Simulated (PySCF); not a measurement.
Values are calculated unless marked as measured or tabulated.
CH4ClGe

CH4ClGe is a small molecule (built as: Ge site whose three back bonds go to CH3, Cl, H), neutral, doublet. The structure, one conformer, was relaxed in the gas phase by PBE0-D3(BJ)/def2-SVP. No frequency run checks that it is a minimum.

SMILES: [CH3][GeH][Cl]

Coordinates in Å:
```
Ge1     0.941    0.079   -0.647
C2     -0.894    0.000    0.030
Cl3     2.054   -1.483    0.385
H4      1.640    1.419   -0.284
H5     -1.345   -0.971   -0.217
H6     -0.870    0.118    1.124
H7     -1.495    0.806   -0.414
```

EPR values by unrestricted B3LYP, IGLO-III on C Cl, def2-TZVP-core on Ge, pcH-1 on H (-core: s and p functions uncontracted, three tight s functions added).

Q: Predict g and the largest hyperfine couplings. Where does the spin sit?

A: g = 2.0021, 2.0084, 2.0188. The spin sits on Ge1 (74 %, bonded to 1 C + 1 Cl + 1 H) by Mulliken populations.
| atom | isotope | isotropic (MHz) | dipolar, principal values (MHz) |
| --- | --- | --- | --- |
| Ge1 | 73Ge | -265.3 | -60.5, 29.5, 31.0 |
| H4 | 1H | 156.7 | -6.2, 0.8, 5.3 |
| C2 | 13C | 49.5 | -8.6, -7.9, 16.5 |
| Cl3 | 35Cl | 16.4 | -22.4, -19.5, 41.9 |
| H6 | 1H | 51.7 | -5.6, 0.9, 4.7 |
| H7 | 1H | -5.7 | -5.3, -1.5, 6.8 |

Q: How do the isotropic couplings move with BHandHLYP?

A: Ge1 -265.3 to -283.7 MHz, H4 156.7 to 154.7 MHz, C2 49.5 to 51.7 MHz, Cl3 16.4 to 19.3 MHz.

Hyperfine couplings lack scalar relativity, which matters from Cu on.

Of two timed runs behind this (inputs of 7 atoms), the shorter needed 72 s of wall time and the longer 73 s, on one thread of Arm Neoverse V1. The hosts were shared, so the times are rough.
